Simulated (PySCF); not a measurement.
Ga(H)2(OH)(OH2) (GaH₅O₂), SMILES O.[GaH2][OH] (of its parts, which are bonded in the computed structure), neutral, multiplicity 1. Atoms are numbered in the order given.

```xyz
8

Ga     0.4761    -0.2660    -0.1558
H      0.8373    -1.5836     0.6143
H      1.4409     0.7368    -0.8808
O     -1.2700    -0.1523    -0.7905
H     -1.7714    -0.9769    -0.7998
O     -0.4556     1.0510     1.2911
H     -1.2452     0.8950     0.7081
H     -0.2175     1.9840     1.1836
```
Charge 0, spin multiplicity 1.

The structure is a stationary point at B3LYP-D3(BJ)/def2-SVP.

Level of theory: TDA-CAM-B3LYP/def2-SVPD run with PySCF 2.14.0.

Vertical excitations. Gas-phase values at a fixed geometry.

| state | energy (eV) | λ (nm) | f | main pairs |
|---|---|---|---|---|
| S1 | 6.63 | 187 | 0.005 | HOMO→LUMO+1 59 %, HOMO→LUMO 35 % |
| S2 | 6.97 | 178 | 0.031 | HOMO→LUMO 48 %, HOMO→LUMO+1 28 % |
| S3 | 7.57 | 164 | 0.068 | HOMO−1→LUMO+1 64 %, HOMO−1→LUMO 10 % |
| S4 | 7.74 | 160 | 0.046 | HOMO−1→LUMO 51 %, HOMO−2→LUMO+1 20 % |
| S5 | 7.89 | 157 | 0.063 | HOMO−2→LUMO 41 %, HOMO−2→LUMO+1 34 %, HOMO−1→LUMO 10 %, HOMO→LUMO+2 9 % |
| S6 | 7.98 | 155 | 0.107 | HOMO→LUMO+2 66 %, HOMO−1→LUMO 13 % |
| S7 | 8.13 | 152 | 0.086 | HOMO−2→LUMO 42 %, HOMO−2→LUMO+1 25 %, HOMO→LUMO+4 8 % |
| S8 | 8.47 | 146 | 0.144 | HOMO→LUMO+3 76 % |
| S9 | 8.80 | 141 | 0.054 | HOMO→LUMO+4 36 %, HOMO−1→LUMO+2 15 %, HOMO→LUMO+3 10 %, HOMO−1→LUMO+4 8 % |
| S10 | 9.00 | 138 | 0.137 | HOMO−1→LUMO+2 51 %, HOMO→LUMO+4 15 %, HOMO−1→LUMO+3 11 % |
| T1 | 6.18 | 200 | 0 | HOMO→LUMO+1 58 %, HOMO→LUMO 29 % |
| T2 | 6.63 | 187 | 0 | HOMO→LUMO 40 %, HOMO→LUMO+1 21 %, HOMO→LUMO+2 12 %, HOMO−2→LUMO+1 6 % |
| T3 | 7.04 | 176 | 0 | HOMO−1→LUMO+1 75 % |
| T4 | 7.13 | 174 | 0 | HOMO→LUMO+3 43 %, HOMO→LUMO+2 14 %, HOMO→LUMO+4 11 % |
Triplets are in the Tamm–Dancoff approximation.
